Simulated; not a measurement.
All-electron atom: Mc I in [Rn] 5f14 6d10 7s1 7p3 7d1 (a chosen configuration; the ground configuration is not known).

Method: non-relativistic Kohn-Sham, HCTH/407, spin-polarised, spherical densities, point nucleus; open shells are filled with parallel spins first (spin-orbit coupling, left out, can overturn this in heavy ions); relativity is left out, which matters for an element this heavy; computed with a radial shooting solver on a logarithmic mesh with Libxc functionals.

Energy parts (eV):
part                       energy
total                 -1186813.88
kinetic                1186634.32
electron-nucleus      -2809763.87
Hartree                 454051.03
exchange-correlation    -17735.36

Orbitals (lengths in bohr, moments of r in powers of bohr; <r^-3> diverges for s and p1/2; r(max) is where P^2 peaks):
orbital  occ.  eigenvalue (eV)    r(max)      <r^2>  <r^-3>
1s up       1        -159657.2  0.008727  0.0002303       -
1s down     1        -159657.1  0.008727  0.0002303       -
2s up       1        -29012.19   0.04693   0.003478       -
2s down     1        -29012.17   0.04693   0.003478       -
2p up       3        -28278.13   0.03622   0.002538   56430
2p down     3        -28278.10   0.03622   0.002538   56430
3s up       1        -7906.084    0.1251    0.02027       -
3s down     1        -7906.060    0.1251    0.02027       -
3p up       3        -7527.861    0.1167    0.01829   13390
3p down     3        -7527.833    0.1167    0.01829   13390
3d up       5        -6819.531   0.09010    0.01356    2495
3d down     5        -6819.505   0.09010    0.01356    2495
4s up       1        -2278.473    0.2653    0.08445       -
4s down     1        -2278.436    0.2653    0.08445       -
4p up       3        -2090.243    0.2606    0.08294    3844
4p down     3        -2090.205    0.2606    0.08294    3844
4d up       5        -1735.580    0.2463    0.07822   677.0
4d down     5        -1735.543    0.2463    0.07822   677.0
4f up       7        -1234.299    0.2008    0.06578   194.4
4f down     7        -1234.264    0.2008    0.06578   194.4
5s up       1        -584.1864    0.5154     0.3146       -
5s down     1        -584.1202    0.5154     0.3146       -
5p up       3        -500.2884    0.5220     0.3288    1111
5p down     3        -500.2174    0.5220     0.3288    1112
5d up       5        -346.8341    0.5353     0.3632   177.3
5d down     5        -346.7510    0.5353     0.3631   177.3
5f up       7        -147.4020    0.5603     0.4554   40.20
5f down     7        -147.2924    0.5603     0.4552   40.22
6s up       1        -109.3553     1.019      1.306       -
6s down     1        -109.1950     1.020      1.303       -
6p up       3         -79.9791     1.074      1.504   237.2
6p down     3         -79.7997     1.074      1.496   237.5
6d up       5         -32.3420     1.231      2.271   27.28
6d down     5         -31.8757     1.230      2.229   27.82
7s up       1         -13.7636     2.352      7.776       -
7s down     0         -12.7432     2.551      7.248       -
7p up       3          -7.6758     2.712      10.90   24.93
7p down     0          -6.4815     2.982      8.290   27.50
7d up       1          -0.6956     4.235      48.99   1.049

The highest occupied level is 7d up at -0.696 eV. The configuration is held as typed, so some empty levels lie below it. The spin density at the nucleus is 37.95 e/bohr^3 (1s -0.04, 2s 0.03, 3s 0.02, 4s -0.02, 5s -0.03, 6s 0.23, 7s 37.75).

Run on one thread of a shared host, so times are rough (Arm Neoverse N1): 0.54 s of CPU time, 0.54 s wall, 21 iterations on 2728 mesh points.
